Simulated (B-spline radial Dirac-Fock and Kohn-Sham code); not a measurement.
**Auger decay of the 3p3/2 hole in Sg**

System: the Sg atom in the configuration 1s2 2s2 2p6 3s2 3p6 3d10 4s2 4p6 4d10 4f14 5s2 5p6 5d10 5f14 6s2 6p6 6d4 7s2 (predicted ground configuration).

Model: independent-particle radiative and Coulomb Auger rates from relativistic LDA hole-state orbitals, with Dirac-Fock energies. Program: a radial finite-basis atomic code. Kinetic energies are configuration averages from the vacuum level; the two-hole energies are estimated from single-hole states.

```
transition  kinetic energy (eV)  width (meV)  share (%)
   M3-M5N6                218.4         3300       24.7
   M3-M5N7                247.1         3940       29.5
   M3-M4O3                332.4          161        1.2
   M3-M5O1                430.0          386        2.9
   M3-M5O2                528.3          440        3.3
   M3-M5O3                674.2          354        2.7
   M3-M5O5                841.2          193        1.4
   M3-M5O6               1010.9          269        2.0
   M3-M5O7               1015.2          303        2.3
   M3-N2N3               2404.8          132        1.0
   M3-N3N3               2937.6          153        1.1
   M3-N3N4               3286.7          235        1.8
   M3-N3N5               3381.4          297        2.2
   M3-N3N6               3836.6          237        1.8
   M3-N3N7               3863.3          268        2.0
   M3-N6N7               4760.4          291        2.2
```

Coster-Kronig rates are the weakest part of this model and often come out 1.5 to 2.5 times too large. The listed channels hold 82 % of the non-radiative rate. Summed by principal shells, of 13.4 eV in all: MMN 54.2 %, MMO 18.6 %, MNN 18.2 %, MNO 5.8 %, MMP 2.1 %, MNP 0.5 %.

Values without a named source are computed, but for edge energies of neutral atoms, which are taken from tables.
